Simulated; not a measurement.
**How the barrier moves along a series**

Ligand exchange through a proton shuttle: in every member these bonds form or tighten: F–Si, H–H, H–O; these break or loosen: F–H, H–O, H–Si. Only the spectator groups change.

Gas-phase electronic energies, without zero-point energy, by CCSD(T) at an estimated basis limit (MP2 extrapolated from triple and quadruple zeta, plus CCSD(T) − MP2 in triple zeta); the program, def2-TZVPP and QZVPP, frozen cores, on PBE0-D4/def2-TZVP structures. Extrapolation: Hartree–Fock as exp(−7.88 √X), correlation as X^−2.97. All energies, in eV, count from the separated reactants, without counterpoise correction; the start and end structures are the complexes reached by relaxing down from the saddle, and deeper ones may exist. Brackets give SMILES, or, where every atom is bracketed, only which atoms are joined. Steps whose reference was doubtful or whose search ended elsewhere are left out.

| reactants | products | start structure | saddle | end structure |
| --- | --- | --- | --- | --- |
| SiH₄ + H₂O + HF | SiH₃F ([F][SiH3]) + H₂O + H₂ | -0.459 | ? | -1.257 |
| SiH₄O ([OH][SiH3]) + H₂O + HF | SiH₃OF ([OH][SiH2][F]) + H₂O + H₂ | -0.667 | 0.758 | -1.582 |
| CH₆Si ([CH3][SiH3]) + H₂O + HF | CH₅FSi ([CH3][SiH2][F]) + H₂O + H₂ | -0.508 | 1.049 | -1.414 |
| Si₂H₆O ([SiH3][O][SiH3]) + H₂O + HF | Si₂H₅OF ([F][SiH2][O][SiH3]) + H₂O + H₂ | -0.503 | 0.790 | -1.642 |

(1) What is the height of the saddle for SiH₄ + H₂O + HF? (Judge from chemistry; the value comes from the calculation.)

The T1 diagnostic stays at or below 0.012.

For scale, one of the runs: CCSD(T)/def2-TZVPP, 303 basis functions, launched by `dft run in.yaml --threads 8 --pin off --events-out ev --progress --plain --max-ram 19148MiB`. The run took 4.7 min on 8 CPU threads of an Intel Xeon (shared host), with 10 GiB of host memory at its peak.

Results:

(1) The calculation gives: 1.061 eV relative to the separated reactants, the highest of the series; above its start structure the barrier is 1.061 − (-0.459) ≈ 1.520 eV.
